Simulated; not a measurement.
`C[N](C)[ZnH]` + `NC[TeH]` → `CNC[TeH]` + `C[NH][ZnH]`  (substitution at a C–N bond)

Isolated molecules relaxed with PBE0-D4/def2-TZVP; ΔE leaves out vibrations. CCSD(T)/CBS adds triple-zeta CCSD(T) − MP2 to the extrapolated MP2 energy (def2 sets, frozen cores). Functionals use def2-TZVPP. B3LYP here is the variant with VWN-RPA as its local correlation; programs differ in this. Elements past krypton have def2 core potentials. For Te outer-core shells are correlated without core-valence functions, which leaves a few kJ/mol of doubt a bond. Scalar relativity is left out up to krypton. One conformer a species, not always the lowest.

| level | ΔE (kJ/mol) |
| --- | --- |
| B3LYP-D4 | -2.2 |
| BHLYP-D4 | -4.1 |
| MP2/def2-SVP | 1.9 |
| CCSD/def2-SVP | 1.2 |

What does CCSD(T)/CBS give? (Estimate.)

Computed: -4.8 kJ/mol. The listed levels differ from it by 2.6, 0.7, 6.7, 6.0 kJ/mol.

Largest T1 diagnostic among the species: 0.015.

In def2-TZVPP, CCSD(T) changes the Hartree–Fock value by +4.5 kJ/mol (the triples alone add +1.0 kJ/mol) and MP2 changes it by +4.5 kJ/mol. At CCSD(T), def2-SVP lies +6.9 kJ/mol from the extrapolated value and def2-TZVPP +1.2 kJ/mol. Leaving LDA and LC-ωPBE aside and taking each functional with its dispersion term where it has one, the values, not all of them listed here, spread over 4.6 kJ/mol, from ωB97X-V to revPBE-D4.

CCSD(T)/CBS has its own doubt, a few kJ/mol and more with outer-core shells, so smaller differences from it don't rank the levels.

Wall-clock times of runs on species here (8 to 11 atoms): revPBE-D4/def2-TZVPP single point (4 runs), 1.1 to 2 s each; PBE0-D4/def2-TZVPP single point (4 runs), 1.6 to 2.8 s each; wB97X-V/def2-TZVPP single point (4 runs), 3.9 to 8 s each; CCSD(T)/def2-TZVPP single point (2 runs), 78 s to 3.4 min each. They ran on 2 to 4 threads of various Arm Neoverse and Intel Xeon processors (where recorded). Some hosts were shared with other jobs. The program was a development build.
